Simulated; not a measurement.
All-electron atom: Mc10+ in [Rn] 5f13 6d6 (not the ground configuration). Calculated with a radial shooting solver on a logarithmic mesh with Libxc functionals: scalar-relativistic Kohn-Sham, BLYP, spin-polarised, spherical densities, finite nucleus; open shells are filled with parallel spins first (spin-orbit coupling, left out, can overturn this in heavy ions); Fermi nuclear charge, rms radius 6.1 fm (estimated from 0.836 A^(1/3) + 0.57 fm).

Normalised radial functions P(r) = r R(r), r in bohr:

r,5f up,6p up,6d down
0.0006734,0.0000,0.0043,0.0000
0.0008982,0.0000,0.0066,0.0000
0.001208,0.0000,0.0102,0.0001
0.001611,0.0000,0.0157,0.0002
0.002148,0.0000,0.0239,0.0003
0.002865,0.0000,0.0362,0.0007
0.003821,0.0000,0.0541,0.0014
0.005097,0.0001,0.0797,0.0029
0.006853,0.0002,0.1156,0.0060
0.00914,0.0005,0.1600,0.0120
0.01219,0.0015,0.2102,0.0237
0.01626,0.0040,0.2545,0.0452
0.02169,0.0103,0.2701,0.0820
0.02892,0.0259,0.2237,0.1391
0.03858,0.0615,0.0861,0.2140
0.05186,0.1384,-0.1372,0.2866
0.06917,0.2764,-0.3313,0.2990
0.09226,0.4852,-0.3217,0.1832
0.1231,0.7162,-0.0044,-0.0789
0.1641,0.8222,0.4086,-0.3531
0.2189,0.5962,0.4235,-0.3656
0.2943,-0.0689,-0.1697,0.0395
0.3925,-0.8847,-0.6867,0.5154
0.5236,-1.3766,-0.3360,0.4910
0.6983,-1.2761,0.6351,-0.1573
0.9314,-0.8000,1.2072,-0.8706
1.242,-0.3397,0.9705,-1.0603
1.67,-0.0871,0.4117,-0.7084
2.228,-0.0127,0.0924,-0.2773
2.971,-0.0008,0.0093,-0.0568
3.963,0.0000,0.0003,-0.0049

5f up: eigenvalue -265.25 eV, 1 radial node at r = 0.287 bohr, <r> = 0.644 bohr, 90 % of the charge inside 0.959 bohr. 6p up: eigenvalue -230.25 eV, 4 radial nodes at r = 0.0436, 0.123, 0.275, 0.582 bohr, <r> = 1.03 bohr, 90 % of the charge inside 1.44 bohr. 6d down: eigenvalue -153.60 eV, 3 radial nodes at r = 0.114, 0.288, 0.660 bohr, <r> = 1.26 bohr, 90 % of the charge inside 1.79 bohr.

Run time: the run behind this took 0.48 s (wall time) on one thread (processor not recorded).
